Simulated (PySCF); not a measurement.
PySCF input for CH₅Ge₂N, SMILES [GeH2]1[GeH2][CH]=[N]1, ωB97X/def2-TZVP. Geometry optimised at B3LYP-D3(BJ)/def2-SVP. The structure was generated by enumeration, and PubChem lists no compound with its InChIKey, so it may never have been made.

```python
import numpy as np
from pyscf import gto, scf, dft, lo
from pyscf.data import radii
from pyscf.prop.polarizability import rks as pol

mol = gto.M(
    atom='''
    C    -1.58039917    0.48970439    0.00000000
    N    -1.54566192   -0.78750286   -0.00000000
    Ge    0.33390740   -1.21105685    0.00000000
    Ge    0.29018127    1.25623328   -0.00000000
    H    -2.54766323    1.02971277    0.00000000
    H     0.72580694   -2.01478674   -1.26016412
    H     0.72580695   -2.01478674    1.26016410
    H     0.71362017    2.06425428   -1.25252415
    H     0.71362019    2.06425427    1.25252416
    ''',
    basis='def2-TZVP',
    charge=0,
    spin=0,
    symmetry=True,
    max_memory=1600,
    verbose=4,
)
mf = dft.RKS(mol, xc='wb97x').density_fit(auxbasis='def2-universal-jkfit')
mf.grids.level = 3
mf.conv_tol = 1e-10
mf.max_cycle = 100
mf.kernel()
mf.analyze()

# [left out here: the lines that compute and print the populations, bond orders and multipoles]
```

Output:

```
[...]
MO #116 (A" #39), energy= 1.73637399773721 occ= 0
MO #117 (A' #78), energy= 1.76172363670651 occ= 0
MO #118 (A' #79), energy= 1.87587223284655 occ= 0
MO #119 (A' #80), energy= 1.90515775729028 occ= 0
MO #120 (A" #40), energy= 1.93955179720141 occ= 0
MO #121 (A' #81), energy= 1.94696854709126 occ= 0
MO #122 (A" #41), energy= 1.96003720485562 occ= 0
MO #123 (A' #82), energy= 1.96643782280837 occ= 0
MO #124 (A' #83), energy= 1.9818210932197 occ= 0
MO #125 (A" #42), energy= 2.02319023325123 occ= 0
MO #126 (A' #84), energy= 2.05332146345252 occ= 0
MO #127 (A' #85), energy= 2.1043586114164 occ= 0
MO #128 (A" #43), energy= 2.10641109599252 occ= 0
MO #129 (A" #44), energy= 2.15641150886719 occ= 0
MO #130 (A' #86), energy= 2.28959821467726 occ= 0
MO #131 (A" #45), energy= 2.34923507638603 occ= 0
MO #132 (A' #87), energy= 2.40729633404951 occ= 0
MO #133 (A" #46), energy= 2.42396982453921 occ= 0
MO #134 (A' #88), energy= 2.44575135858801 occ= 0
MO #135 (A" #47), energy= 2.44979991158392 occ= 0
MO #136 (A' #89), energy= 2.49099828247123 occ= 0
MO #137 (A' #90), energy= 2.5563146690362 occ= 0
MO #138 (A' #91), energy= 2.56504777182643 occ= 0
MO #139 (A" #48), energy= 2.58557629218452 occ= 0
MO #140 (A" #49), energy= 2.72368745213861 occ= 0
MO #141 (A' #92), energy= 2.7282673198497 occ= 0
MO #142 (A' #93), energy= 2.77458309532555 occ= 0
MO #143 (A" #50), energy= 2.80063709453126 occ= 0
MO #144 (A' #94), energy= 2.80074343713888 occ= 0
MO #145 (A" #51), energy= 2.84997068866173 occ= 0
MO #146 (A' #95), energy= 2.85588619662578 occ= 0
MO #147 (A' #96), energy= 2.89462344403782 occ= 0
MO #148 (A' #97), energy= 2.93040928792987 occ= 0
MO #149 (A' #98), energy= 2.95689184100629 occ= 0
MO #150 (A" #52), energy= 2.96507939751145 occ= 0
MO #151 (A' #99), energy= 2.99505305248184 occ= 0
MO #152 (A" #53), energy= 3.03760133988018 occ= 0
MO #153 (A' #100), energy= 3.04969662371379 occ= 0
MO #154 (A" #54), energy= 3.07524131611724 occ= 0
MO #155 (A' #101), energy= 3.08826729446947 occ= 0
MO #156 (A' #102), energy= 3.12960674331287 occ= 0
MO #157 (A" #55), energy= 3.1568892708276 occ= 0
MO #158 (A" #56), energy= 3.22182438721218 occ= 0
MO #159 (A' #103), energy= 3.34718596197298 occ= 0
MO #160 (A" #57), energy= 3.35604558628532 occ= 0
MO #161 (A" #58), energy= 3.42841289836003 occ= 0
MO #162 (A' #104), energy= 3.46110249750364 occ= 0
MO #163 (A' #105), energy= 3.60222580323073 occ= 0
MO #164 (A' #106), energy= 3.6671351609942 occ= 0
MO #165 (A' #107), energy= 3.85046811184009 occ= 0
MO #166 (A' #108), energy= 4.01740597942549 occ= 0
MO #167 (A' #109), energy= 4.08206116641687 occ= 0
MO #168 (A" #59), energy= 4.21388014414236 occ= 0
MO #169 (A' #110), energy= 4.28196425447926 occ= 0
MO #170 (A" #60), energy= 4.42217422044638 occ= 0
MO #171 (A" #61), energy= 4.44532476719789 occ= 0
MO #172 (A" #62), energy= 4.51105510168544 occ= 0
MO #173 (A' #111), energy= 4.57467637276607 occ= 0
MO #174 (A' #112), energy= 4.71379492936988 occ= 0
MO #175 (A' #113), energy= 4.77940132093946 occ= 0
MO #176 (A' #114), energy= 4.85419278622111 occ= 0
MO #177 (A" #63), energy= 4.91117136993806 occ= 0
MO #178 (A" #64), energy= 4.9284164762382 occ= 0
MO #179 (A' #115), energy= 5.03009244226053 occ= 0
MO #180 (A' #116), energy= 5.25605912358079 occ= 0
MO #181 (A" #65), energy= 5.3589097709953 occ= 0
MO #182 (A' #117), energy= 5.38620955615336 occ= 0
MO #183 (A' #118), energy= 5.47340162378243 occ= 0
MO #184 (A' #119), energy= 5.55560150465886 occ= 0
MO #185 (A' #120), energy= 5.97319226762347 occ= 0
MO #186 (A' #121), energy= 6.08380165462237 occ= 0
MO #187 (A' #122), energy= 22.4217712708706 occ= 0
MO #188 (A' #123), energy= 32.0724634297112 occ= 0
 ** Mulliken pop on meta-lowdin orthogonal AOs  **
 ** Mulliken pop  **
pop of  0 C 1s            1.99992
pop of  0 C 2s            1.08134
pop of  0 C 3s            0.00540
pop of  0 C 4s            0.00111
pop of  0 C 5s            0.00017
pop of  0 C 2px           1.12504
pop of  0 C 2py           1.00703
pop of  0 C 2pz           0.87533
pop of  0 C 3px           0.00321
pop of  0 C 3py           0.00699
pop of  0 C 3pz           0.00229
pop of  0 C 4px           0.00062
pop of  0 C 4py           0.00240
pop of  0 C 4pz           0.00034
pop of  0 C 3dxy          0.00473
pop of  0 C 3dyz          0.00285
pop of  0 C 3dz^2         0.00202
pop of  0 C 3dxz          0.00044
pop of  0 C 3dx2-y2       0.00238
pop of  0 C 4dxy          0.00029
pop of  0 C 4dyz          0.00003
pop of  0 C 4dz^2         0.00037
pop of  0 C 4dxz          0.00017
pop of  0 C 4dx2-y2       0.00032
pop of  0 C 4f-3          0.00087
pop of  0 C 4f-2          0.00005
pop of  0 C 4f-1          0.00051
pop of  0 C 4f+0          0.00028
pop of  0 C 4f+1          0.00049
pop of  0 C 4f+2          0.00001
pop of  0 C 4f+3          0.00009
pop of  1 N 1s            1.99993
pop of  1 N 2s            1.49657
pop of  1 N 3s            0.00896
pop of  1 N 4s            0.00136
pop of  1 N 5s            0.00009
pop of  1 N 2px           1.47841
pop of  1 N 2py           1.33988
pop of  1 N 2pz           1.06096
pop of  1 N 3px           0.01024
pop of  1 N 3py           0.00487
pop of  1 N 3pz           0.00230
pop of  1 N 4px           0.00065
pop of  1 N 4py           0.00052
pop of  1 N 4pz           0.00022
pop of  1 N 3dxy          0.00148
pop of  1 N 3dyz          0.00252
pop of  1 N 3dz^2         0.00297
pop of  1 N 3dxz          0.00105
pop of  1 N 3dx2-y2       0.00462
pop of  1 N 4dxy          0.00011
pop of  1 N 4dyz          0.00001
pop of  1 N 4dz^2         0.00038
pop of  1 N 4dxz          0.00019
pop of  1 N 4dx2-y2       0.00022
pop of  1 N 4f-3          0.00041
pop of  1 N 4f-2          0.00000
pop of  1 N 4f-1          0.00020
pop of  1 N 4f+0          0.00008
pop of  1 N 4f+1          0.00007
pop of  1 N 4f+2          0.00002
pop of  1 N 4f+3          0.00009
pop of  2 Ge 1s           1.99998
pop of  2 Ge 2s           1.99968
pop of  2 Ge 3s           1.99901
pop of  2 Ge 4s           1.17949
pop of  2 Ge 5s           0.00374
pop of  2 Ge 6s           0.00111
pop of  2 Ge 2px          1.99995
pop of  2 Ge 2py          1.99995
pop of  2 Ge 2pz          1.99995
pop of  2 Ge 3px          1.99978
pop of  2 Ge 3py          1.99981
pop of  2 Ge 3pz          1.99983
pop of  2 Ge 4px          0.58270
pop of  2 Ge 4py          0.88885
pop of  2 Ge 4pz          0.87115
pop of  2 Ge 5px          0.00920
pop of  2 Ge 5py          0.00667
pop of  2 Ge 5pz          0.00747
pop of  2 Ge 6px          0.00019
pop of  2 Ge 6py          0.00022
pop of  2 Ge 6pz          0.00016
pop of  2 Ge 3dxy         1.99938
pop of  2 Ge 3dyz         1.99896
pop of  2 Ge 3dz^2        1.99913
pop of  2 Ge 3dxz         1.99938
pop of  2 Ge 3dx2-y2      1.99911
pop of  2 Ge 4dxy         0.00350
pop of  2 Ge 4dyz         0.00327
pop of  2 Ge 4dz^2        0.00407
pop of  2 Ge 4dxz         0.00323
pop of  2 Ge 4dx2-y2      0.00471
pop of  2 Ge 5dxy         0.00246
pop of  2 Ge 5dyz         0.00066
pop of  2 Ge 5dz^2        0.00225
pop of  2 Ge 5dxz         0.00162
pop of  2 Ge 5dx2-y2      0.00226
pop of  2 Ge 6dxy         0.00039
pop of  2 Ge 6dyz         0.00102
pop of  2 Ge 6dz^2        0.00029
pop of  2 Ge 6dxz         0.00012
pop of  2 Ge 6dx2-y2      0.00073
pop of  2 Ge 4f-3         0.00041
pop of  2 Ge 4f-2         0.00065
pop of  2 Ge 4f-1         0.00092
pop of  2 Ge 4f+0         0.00017
pop of  2 Ge 4f+1         0.00032
pop of  2 Ge 4f+2         0.00009
pop of  2 Ge 4f+3         0.00057
pop of  3 Ge 1s           1.99998
pop of  3 Ge 2s           1.99968
pop of  3 Ge 3s           1.99901
pop of  3 Ge 4s           1.20344
pop of  3 Ge 5s           0.00286
pop of  3 Ge 6s           0.00111
pop of  3 Ge 2px          1.99995
pop of  3 Ge 2py          1.99995
pop of  3 Ge 2pz          1.99995
pop of  3 Ge 3px          1.99980
pop of  3 Ge 3py          1.99981
pop of  3 Ge 3pz          1.99983
pop of  3 Ge 4px          0.74507
pop of  3 Ge 4py          0.90366
pop of  3 Ge 4pz          0.87163
pop of  3 Ge 5px          0.00487
pop of  3 Ge 5py          0.00595
pop of  3 Ge 5pz          0.00632
pop of  3 Ge 6px          0.00012
pop of  3 Ge 6py          0.00023
pop of  3 Ge 6pz          0.00014
pop of  3 Ge 3dxy         1.99922
pop of  3 Ge 3dyz         1.99891
pop of  3 Ge 3dz^2        1.99914
pop of  3 Ge 3dxz         1.99930
pop of  3 Ge 3dx2-y2      1.99915
pop of  3 Ge 4dxy         0.00257
pop of  3 Ge 4dyz         0.00319
pop of  3 Ge 4dz^2        0.00362
pop of  3 Ge 4dxz         0.00173
pop of  3 Ge 4dx2-y2      0.00468
pop of  3 Ge 5dxy         0.00173
pop of  3 Ge 5dyz         0.00068
pop of  3 Ge 5dz^2        0.00214
pop of  3 Ge 5dxz         0.00056
pop of  3 Ge 5dx2-y2      0.00240
pop of  3 Ge 6dxy         0.00030
pop of  3 Ge 6dyz         0.00094
pop of  3 Ge 6dz^2        0.00027
pop of  3 Ge 6dxz         0.00012
pop of  3 Ge 6dx2-y2      0.00026
pop of  3 Ge 4f-3         0.00019
pop of  3 Ge 4f-2         0.00040
pop of  3 Ge 4f-1         0.00090
pop of  3 Ge 4f+0         0.00008
pop of  3 Ge 4f+1         0.00028
pop of  3 Ge 4f+2         0.00012
pop of  3 Ge 4f+3         0.00061
pop of  4 H 1s            0.88053
pop of  4 H 2s            0.00536
pop of  4 H 3s            0.00277
pop of  4 H 2px           0.00109
pop of  4 H 2py           0.00025
pop of  4 H 2pz           0.00002
pop of  5 H 1s            1.05107
pop of  5 H 2s            0.00316
pop of  5 H 3s            0.00042
pop of  5 H 2px           0.00018
pop of  5 H 2py           0.00075
pop of  5 H 2pz           0.00182
pop of  6 H 1s            1.05107
pop of  6 H 2s            0.00316
pop of  6 H 3s            0.00042
pop of  6 H 2px           0.00018
pop of  6 H 2py           0.00075
pop of  6 H 2pz           0.00182
pop of  7 H 1s            1.04612
pop of  7 H 2s            0.00269
pop of  7 H 3s            0.00036
pop of  7 H 2px           0.00021
pop of  7 H 2py           0.00067
pop of  7 H 2pz           0.00160
pop of  8 H 1s            1.04612
pop of  8 H 2s            0.00269
pop of  8 H 3s            0.00036
pop of  8 H 2px           0.00021
pop of  8 H 2py           0.00067
pop of  8 H 2pz           0.00160
 [note: PySCF takes these on meta-Lowdin orbitals]
 ** Mulliken atomic charges  **
charge of    0C =     -0.12708
charge of    1N =     -0.41938
charge of    2Ge =      0.42143
charge of    3Ge =      0.23314
charge of    4H =      0.10996
charge of    5H =     -0.05740
charge of    6H =     -0.05740
charge of    7H =     -0.05164
charge of    8H =     -0.05164
Dipole moment(X, Y, Z, Debye):  1.48531,  1.25064, -0.00000
Mulliken charges [-0.1379 -0.3242  0.2264  0.0621  0.1263  0.0082  0.0082  0.0155  0.0155] spin [0. 0. 0. 0. 0. 0. 0. 0. 0.]
lowdin charges [-0.4125 -0.0888  0.3222  0.3014  0.1106 -0.0602 -0.0602 -0.0563 -0.0563] spin [0. 0. 0. 0. 0. 0. 0. 0. 0.]
meta_lowdin charges [-0.1271 -0.4194  0.4214  0.2331  0.11   -0.0574 -0.0574 -0.0516 -0.0516] spin [0. 0. 0. 0. 0. 0. 0. 0. 0.]
IAO charges [-0.1724 -0.4744  0.5181  0.3204  0.1386 -0.0858 -0.0858 -0.0793 -0.0793] spin [0. 0. 0. 0. 0. 0. 0. 0. 0.]
bond order C1-N2: Mayer 1.951, Wiberg (Lowdin) 2.438
bond order C1-Ge3: Mayer 0.041, Wiberg (Lowdin) 0.422
bond order N2-Ge3: Mayer 0.873, Wiberg (Lowdin) 1.069
bond order C1-Ge4: Mayer 0.895, Wiberg (Lowdin) 1.070
bond order N2-Ge4: Mayer 0.039, Wiberg (Lowdin) 0.290
bond order Ge3-Ge4: Mayer 0.918, Wiberg (Lowdin) 1.064
bond order C1-H5: Mayer 0.926, Wiberg (Lowdin) 0.899
bond order Ge3-H6: Mayer 0.944, Wiberg (Lowdin) 0.955
bond order Ge3-H7: Mayer 0.944, Wiberg (Lowdin) 0.955
bond order Ge4-H8: Mayer 0.946, Wiberg (Lowdin) 0.949
bond order Ge4-H9: Mayer 0.946, Wiberg (Lowdin) 0.949
dipole / D [ 1.4853  1.2506 -0.    ] traceless quadrupole (Buckingham) / D A [[-1.8172 -6.7226 -0.    ]
 [-6.7226  1.36    0.    ]
 [-0.      0.      0.4572]]
ESP charges [ 2.774e-01 -5.391e-01  3.611e-01 -5.920e-02  4.310e-02 -4.150e-02
 -4.150e-02 -2.000e-04 -2.000e-04]
Isotropic polarizability 80.0521807586
Polarizability anisotropy 33.0627537196
```

The run converged.
